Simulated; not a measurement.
Gas-phase reaction R1 → P1, each structure at its B3LYP-D3(BJ)/def2-TZVP stationary point, reached from a drawn start; harmonic modes at that level show minima.
R1, BClH6OSn (SMILES B[O][SnH3].Cl) (charge 0, multiplicity 1):
```xyz
10

O      0.480     0.086    -0.046
Sn    -1.502    -0.123     0.320
H     -1.675    -1.781     0.650
H     -2.232     0.384    -1.128
H     -1.801     0.895     1.653
B      1.364     0.858     0.612
H      1.011     1.535     1.540
H      2.502     0.848     0.244
H      0.918    -0.934    -1.415
Cl     0.936    -1.767    -2.429
```
P1, BClH6OSn (SMILES BO.[Cl][SnH3]) (charge 0, multiplicity 1):
```tsv
atom	x (Å)	y (Å)	z (Å)
Sn	-1.1499	-1.5146	1.0865
H	-1.6652	-2.8604	2.0008
H	-1.6736	-1.5795	-0.5282
H	-1.4337	-0.0377	1.8764
Cl	1.2185	-1.7683	1.0129
B	0.9182	1.9124	-1.3188
H	0.1088	2.6846	-1.7330
H	2.0907	2.0413	-1.5203
O	0.4552	0.8678	-0.6010
H	1.1310	0.2545	-0.2753
```

P less R. No zero-point or thermal terms; no spin–orbit coupling. One arrangement of each flexible species, with no search for the lowest. No counterpoise correction.

Cores are frozen in the correlated methods. In cc and def2 sets filled d and f shells under p-block atoms count as core.

Run with an electronic-structure code. All values are computed, each at the level named. Elements past Kr take the def2 small-core potentials, without spin–orbit coupling.

Predict the reaction energy from HF/def2-QZVPPD.

-18.7 kcal/mol

Give the reaction energy at the level BHLYP/def2-TZVPPD.

-16.4 kcal/mol

Give the reaction energy at the level CCSD(T)/def2-SVPD.

-13.3 kcal/mol
